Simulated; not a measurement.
Results of a calculation; reference values are marked as such.
All-electron atom: Fr in [Rn] 7s1 (the NIST ground configuration). Code: a radial shooting solver on a logarithmic mesh with Libxc functionals. Model: non-relativistic Kohn-Sham, exchange-only B88, spin-polarised, spherical densities, point nucleus; open shells are filled with parallel spins first (spin-orbit coupling, left out, can overturn this in heavy ions); relativity is left out, which matters for an element this heavy.

Radial electron density D(r) = 4 pi r^2 rho(r):

```
   r/bohr * D(r) (the largest magnitude, 160, reaches the edge; | marks zero)
0.0008086 |*
0.0009489 | *
 0.001122 | *
 0.001328 |  *
 0.001571 |   *
 0.001843 |    *
  0.00218 |      *
 0.002579 |        *
 0.003051 |          *
 0.003609 |             *
 0.004236 |                 *
 0.005011 |                     *
 0.005927 |                         *
 0.007011 |                             *
 0.008228 |                                 *
 0.009733 |                                    *
  0.01151 |                                     *
  0.01362 |                                      *
  0.01611 |                                     *
  0.01891 |                                    *
  0.02237 |                                   *
  0.02646 |                                    *
   0.0313 |                                        *
  0.03673 |                                             *
  0.04345 |                                                   *
  0.05139 |                                                      *
   0.0608 |                                                     *
  0.07192 |                                                 *
   0.0844 |                                              *
  0.09984 |                                              *
   0.1181 |                                                  *
   0.1397 |                                                    *
   0.1639 |                                               *
   0.1939 |                                      *
   0.2294 |                                *
   0.2714 |                                 *
    0.321 |                                     *
   0.3767 |                                  *
   0.4457 |                         *
   0.5272 |                *
   0.6236 |           *
   0.7318 |          *
   0.8657 |         *
    1.024 |      *
    1.211 |    *
    1.433 |  *
    1.682 | *
    1.989 | *
    2.353 |*
    2.784 |*
    3.267 *
    3.864 *
    4.571 *
    5.407 *
    6.397 *
    7.507 *
     8.88 *
     10.5 *
    12.43 *
    14.58 *
    17.25 *
```

D(r) has 4 maxima, at r = 0.0130, 0.0535, 0.135, 0.331 bohr, and minima at 0.0224, 0.0900, 0.241 bohr, inside which lie 1.92, 11.45, 30.76 electrons.

The calculation behind this needed 0.31 s on one thread (processor not recorded).
